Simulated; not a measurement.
Coulomb parameter of the 6d shell of the hassium ion Hs+ in the model configuration [Rn] 5f14 6d5.5 7s1.5, as a second difference U = [E(n + 0.5) + E(n - 0.5) - 2 E(n)] / (0.5)^2 with all orbitals relaxed. "Bare": the charge of the atom changes with n. "Screened": the 7s shell takes up the change at fixed total charge, which measures U(6d,6d) + U(7s,7s) - 2 U(6d,7s). Method: scalar-relativistic Kohn-Sham, r2SCAN, spin-unpolarised, spherical densities, finite nucleus; meta-GGA in the generalised Kohn-Sham scheme; Fermi nuclear charge, rms radius 5.97 fm (estimated from 0.836 A^(1/3) + 0.57 fm); computed with a radial shooting solver on a logarithmic mesh with Libxc functionals.

| case | configuration | E - E(n) (eV) |
|---|---|---|
| start | [Rn] 5f14 6d5.5 7s1.5 | 0.000 |
| bare +0.5 | [Rn] 5f14 6d6 7s1.5 | -5.686 |
| bare -0.5 | [Rn] 5f14 6d5 7s1.5 | 8.070 |
| screened +0.5 | [Rn] 5f14 6d6 7s1 | 0.914 |
| screened -0.5 | [Rn] 5f14 6d5 7s2 | -0.850 |

U(bare) = 9.539 eV, U(screened by 7s) = 0.257 eV, against the Slater integral F0(6d,6d) = 12.544 eV with frozen orbitals.

Time and hardware: 5 timed runs behind this took 0.22 to 0.23 s of wall time each (median 0.23 s), on one thread (processor not recorded).
